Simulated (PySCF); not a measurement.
Ga2(mu-NH2)2(Me)4 (C4H16Ga2N2), SMILES [CH3][Ga]([CH3])[NH2].[CH3][Ga]([CH3])[NH2] (of the two monomers; the molecule is their bridged dimer), neutral, multiplicity 1.

Coordinates come from a PBE0-D3(BJ)/def2-SVP optimisation. The isomer is the one that the SMILES or the coordinates give; other isomers of the formula were not compared. One conformer was computed; it need not be the lowest.

Two levels are set side by side: TDA-PBE/def2-SVP (PySCF) and TDA-LC-ωPBE/def2-SVP (PySCF). Vertical, same geometry. The lowest singlet is HOMO→LUMO 99 % with PBE and HOMO→LUMO+1 83 % with the other functional; states are paired by order. Differences are taken from unrounded values.

```json
[
 {"quantity": "lowest singlet excitation (eV)", "TDA-PBE": "5.98"},
 {"quantity": "lowest triplet excitation (TDA) (eV)", "TDA-PBE": "5.77"},
 {"quantity": "first bright state (f over 0.05) (eV)", "TDA-PBE": "5.98"},
 {"quantity": "its oscillator strength", "TDA-PBE": "0.08"}
]
```

Problem. These are the TDA-PBE values. What does TDA-LC-ωPBE give? (An estimate is asked for; the answer gives what the named calculation found.)

Solution. 
```json
[
 {"quantity": "lowest singlet excitation (eV)", "TDA-LC-ωPBE": "7.87", "TDA-PBE minus TDA-LC-ωPBE": "-1.89"},
 {"quantity": "lowest triplet excitation (TDA) (eV)", "TDA-LC-ωPBE": "7.49", "TDA-PBE minus TDA-LC-ωPBE": "-1.73"},
 {"quantity": "first bright state (f over 0.05) (eV)", "TDA-LC-ωPBE": "8.11", "TDA-PBE minus TDA-LC-ωPBE": "-2.14"},
 {"quantity": "its oscillator strength", "TDA-LC-ωPBE": "0.31", "TDA-PBE minus TDA-LC-ωPBE": "-0.23"}
]
```

A lower first singlet is the usual sign of a functional without exact exchange. Differences between two approximate levels are no errors against the true value.

Rough cost on one machine, each run with all the roots and properties that it gave: TDA-LC-ωPBE against TDA-PBE about 5 times.
